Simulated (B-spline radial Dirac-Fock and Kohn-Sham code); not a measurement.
Fm: non-radiative channels of the N1 vacancy

System: the Fm atom, [Rn] 5f10 6d2 7s2 (an excited configuration).

Method: independent-particle rates on relativistic LDA orbitals of the hole state (multipoles up to L = 3, Coulomb Auger matrix elements, transition energies from Dirac-Fock). Computed with an atomic code on a B-spline grid. Kinetic energies are configuration averages from the vacuum level; the two-hole energies are estimated from single-hole states.

```csv
transition,kinetic energy (eV),width (meV),share (%)
N1-N2O4,10.22,1050,6.7
N1-N2O5,24.83,2070,13.3
N1-N3O1,76.50,770,4.9
N1-N2P1,109.6,209,1.3
N1-N2P2,138.5,176,1.1
N1-N2P3,156.2,219,1.4
N1-N3O2,160.7,970,6.2
N1-N2O6,164.5,790,5.1
N1-N2O7,166.9,862,5.5
N1-N3O3,259.3,712,4.6
N1-N3O4,385.0,586,3.8
N1-N4O1,389.0,345,2.2
N1-N3O5,400.1,725,4.7
N1-N5O1,455.7,474,3.0
N1-N3P1,484.6,151,1.0
N1-N3P2,513.4,160,1.0
N1-N5O2,540.0,180,1.2
N1-N6N6,720.3,181,1.2
N1-N6N7,737.1,333,2.1
N1-N7N7,756.4,296,1.9
N1-N6O1,869.2,412,2.6
N1-N7O1,887.1,531,3.4
N1-N6O3,1051.7,304,1.9
N1-N7O3,1069.8,297,1.9
```

Coster-Kronig rates are the weakest part of this model and often come out 1.5 to 2.5 times too large. The listed channels hold 82 % of the non-radiative rate. Summed by principal shells, of 15.6 eV in all: NNO 78.9 %, NNP 9.5 %, NNN 7.3 %, NOO 3.2 %, NOP 0.6 %, NNQ 0.5 %.
